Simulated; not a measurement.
Input:

Input:
```yaml
crystal:
  periodic: [false, false, false]
  atoms:
    - {symbol: O, position_ang: [-0.07521364, -0.05299048, -0.00808962]}
    - {symbol: B, position_ang: [-1.19026898, -0.82928451, -0.07769097]}
    - {symbol: H, position_ang: [-1.64039282, -0.92466256, 1.07404885]}
    - {symbol: B, position_ang: [1.02759830, 0.68983513, -0.07425823]}
    - {symbol: H, position_ang: [0.94226991, 1.87802378, -0.28278872]}
    - {symbol: H, position_ang: [2.11318549, 0.16780952, 0.03320287]}
basis:
  gaussian:
    orbitals: aug-cc-pVDZ
total_charge: -1
magnetization: {spin_polarized: false}
correlation: {method: ccsd_t, electrons: outside_noble_gas}
output: {forces: true}
```

Question: What final total energy does it print?

Answer: -126.38236 Eh (CCSD(T)/aug-cc-pVDZ). The basis has 96 functions. The run takes roughly 22 core-seconds.
